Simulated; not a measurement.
Np LXXI, 23 electrons, occupied as [Ar] 3d5 (the NIST ground configuration). Calculated with a radial shooting solver on a logarithmic mesh with Libxc functionals: non-relativistic Kohn-Sham, PBE, spin-polarised, spherical densities, point nucleus; open shells are filled with parallel spins first (spin-orbit coupling, left out, can overturn this in heavy ions); relativity is left out, which matters for an element this heavy.

Unscreened Slater integrals over Kohn-Sham orbitals (eV). They are taken over the spin-up orbitals.

integral,value
"F0(3d,3d)",188.27
"F2(3d,3d)",98.051
"F4(3d,3d)",63.607
"F0(3d,3p)",170.84
"F2(3d,3p)",81.332
"G1(3d,3p)",82.379
"G3(3d,3p)",56.326
"F0(3d,3s)",164.47
"G2(3d,3s)",57.642
"F0(3d,2p)",236.22
"F2(3d,2p)",76.239
"G1(3d,2p)",73.514
"G3(3d,2p)",42.625
"F0(3p,3p)",160.79
"F2(3p,3p)",80.972
"F0(3p,3s)",155.53
"G1(3p,3s)",98.546
"F0(3p,2p)",211.82
"F2(3p,2p)",55.110
"G0(3p,2p)",21.382
"G2(3p,2p)",23.925
"F0(3s,3s)",151.32
"F0(3s,2p)",198.37
"G1(3s,2p)",20.572
"F0(2p,2p)",434.07
"F2(2p,2p)",208.53

Derived for the open shells (J is the average intra-shell exchange parameter used in DFT+U). 3d: Racah B = F2/49 - 5 F4/441 = 1.280 eV, C = 35 F4/441 = 5.048 eV, C/B = 3.94, F4/F2 = 0.649, J = (F2 + F4)/14 = 11.55 eV.

The run behind this took 0.18 s of wall time on one thread (processor not recorded).
